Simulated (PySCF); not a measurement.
Ga(Cl)3(SH2) (Cl₃GaH₂S), SMILES S.[Cl][Ga]([Cl])[Cl] (of its parts, which are bonded in the computed structure), neutral, multiplicity 1.

The structure is a stationary point at ωB97X-D3(BJ)/def2-SVP. The geometry has at least one imaginary mode, so it is a saddle point at that level. The structure was generated by enumeration; whether it is a known compound was not checked.

Level of theory: C-PCM-ωB97X/def2-SVP run with PySCF 2.14.0.

The values are the electrostatic part of the solvation free energy, E(continuum) − E(gas) at the gas-phase geometry, in a cavity of scaled van der Waals radii (PySCF's table); cavitation and dispersion terms are not included. A continuum can't describe solvent molecules that bind to the metal. In vacuum the orbital gap is 12.51 eV. The dipole moment in vacuum is 4.87 D.

Computed values in water (ε = 78.36), acetone (ε = 20.49), methanol (ε = 32.61):
```csv
solvent,ε,ΔG(elec) (kcal/mol),dipole (D),gap (eV)
water,78.36,-11.0,6.09,12.50
acetone,20.49,-10.5,6.03,12.51
methanol,32.61,-10.8,6.06,12.50
```
